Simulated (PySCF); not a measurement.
Cost against size for one kind of job: PBE0-D3(BJ)/def2-SVP geometry optimisation, gas phase (PySCF 2.14.0); work: geometry optimisation from a GFN2-xTB start shaken at random. Hardware: Arm Neoverse V2, one thread, shared host. Other jobs ran on the host; a repeat could differ by tens of per cent or more. Peak memory is the resident size of the whole Python process, interpreter and libraries included.

```csv
species (SMILES),atoms,electrons,basis functions,SCF cycles,gradient evaluations,wall time,peak memory
[SeH][SiH2][SeH],7,86,102,58,9,35 s,0.44 GiB
[NH]=[Mo](=[NH])([NH2])[NH2],11,76,117,69,8,51 s,0.47 GiB
C#C/C(F)=C\CF,11,52,118,109,15,68 s,0.51 GiB
FC1=CCC=C1F,11,52,118,55,8,?,?
OC/C=C\CBr,13,74,137,95,13,1.9 min,0.53 GiB
[H][In]([H])([H])<-[O](CC)CC,19,94,161,119,21,4.1 min,0.68 GiB
C=CB1CCCCC1,21,60,177,51,8,1.7 min,0.73 GiB
[O+]#[C-]->[Ru+2]12345(<-[C-]#[O+])(<-[CH]#[CH]->1)<-[cH]1[cH]->2[cH]->3[cH-]->4[cH]->51,19,120,220,167,21,14 min,1.2 GiB
```

Task: Estimate the withheld figures.

Result: `FC1=CCC=C1F`: 40 s, 0.52 GiB.

Task: With all rows, how does the wall time grow with the number of basis functions N?

Result: A straight line through log(time) against log(N) has slope 3.8 between N = 102 and 220, and the rows scatter about it by a factor of about 1.6 (standard error of the fit). This is a fit to these rows, whose iteration counts differ, not the method's formal scaling.

Task: Which species took longest, and how many times the shortest run?

Result: `[O+]#[C-]->[Ru+2]12345(<-[C-]#[O+])(<-[CH]#[CH]->1)<-[cH]1[cH]->2[cH]->3[cH-]->4[cH]->51`, at 14 min: about 24 times the shortest (35 s).
